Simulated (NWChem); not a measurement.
```
               SMILES    formula  geometry optimised at
-  ------------------  ---------  ---------------------
A  [GeH3][GeH2][GeH3]      Ge3H8          PBE0/def2-SVP
B  O=C1O[SiH2][C@H]1F  C2H3FO2Si          PBE0/def2-SVP
C            N(B)=C=O     CH2BNO          PBE0/def2-SVP
D           Clc1ccco1    C4H3ClO          PBE0/def2-SVP
```

### Question
Rank by dipole moment, lowest first, as NWChem gives it at PBE/def2-TZVP. Flexible species stand in one conformer each, which need not be the lowest.

### Answer
A (0.04 D), C (0.85 D), D (1.41 D), B (3.95 D)
